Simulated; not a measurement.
`F[CH2][GeH]1[CH2][O]1` + H–F → `[F][GeH]1[CH2][O]1` + fluoromethane at 298.15 K and 1 bar (ligand exchange at a Ge–C bond).

Computed with an electronic-structure code on PBE0-D4/def2-TZVP structures; ΔE is electronic, products minus reactants. CBS: MP2 limit from def2 TZ/QZ plus the TZ coupled-cluster correction, frozen cores. This one scheme is used for every species. For Ge outer-core shells are correlated without core-valence functions, which leaves a few kJ/mol of doubt a bond. Scalar relativity is left out up to krypton. One conformer a species, not always the lowest.

| species | CCSD(T)/CBS energy (Eh) | H − E (kJ/mol) | S (J/(mol·K)) |
| --- | --- | --- | --- |
| `F[CH2][GeH]1[CH2][O]1` | -2330.12884 | 197.2 | 347.5 |
| H–F | -100.39570 | 33.5 | 173.6 |
| `[F][GeH]1[CH2][O]1` | -2290.91779 | 120.5 | 301.5 |
| `CF` | -139.63461 | 113.4 | 222.6 |

H − E and S are ideal-gas, rigid-rotor, harmonic terms from PBE0-D4/def2-TZVP, for one conformer and one mirror image of each species. 1 Eh = 2625.50 kJ/mol, R = 8.31446 J/(mol·K).

By hand: ΔE, ΔH, ΔS and ΔG.

ΔE = (-2290.91779) + (-139.63461) − (-2330.12884) − (-100.39570) = -0.02786 Eh = -73.1 kJ/mol. Δ(H − E) = 120.5 + 113.4 − 197.2 − 33.5 = 3.2, so ΔH = -69.9 kJ/mol. ΔS = 301.5 + 222.6 − 347.5 − 173.6 = 3.0 J/(mol·K). ΔG = -69.9 − 298.15 × (3.0)/1000 = -70.8 kJ/mol.

By hand: the equilibrium constant, and the temperature at which ΔG would vanish if ΔH and ΔS stayed fixed.

log₁₀ K = −ΔG/(RT ln 10) = 12.4. ΔH and −TΔS have one sign here, so there is no such temperature.

The number of gas molecules stays the same, so ΔS is small and ΔH decides. A doubt of 5 kJ/mol in ΔE shifts log₁₀ K by 0.9 here. Other conformers and mirror images would add mixing entropy, several J/(mol·K) or more a flexible species. Modes under 60 cm⁻¹, often nearly free rotors, make the harmonic entropy too high. These are equilibria of isolated gas molecules and say nothing of rates. Largest T1 diagnostic: 0.014 (customary marks: 0.02 for closed shells, 0.045 for open ones).

ΔS is within the doubt of such terms, so its sign, and with it that verdict, could turn.

Wall times of runs on species here (2 to 10 atoms): PBE0-D4/def2-TZVP relaxation (4 runs), 0.76 to 41 s each; PBE0-D4/def2-TZVP vibrational analysis (4 runs), 1.2 s to 2.2 min each. They ran on 2 to 4 threads of Arm Neoverse V1 or Arm Neoverse V2 (where recorded). Some hosts were shared with other jobs. The program was a development build.
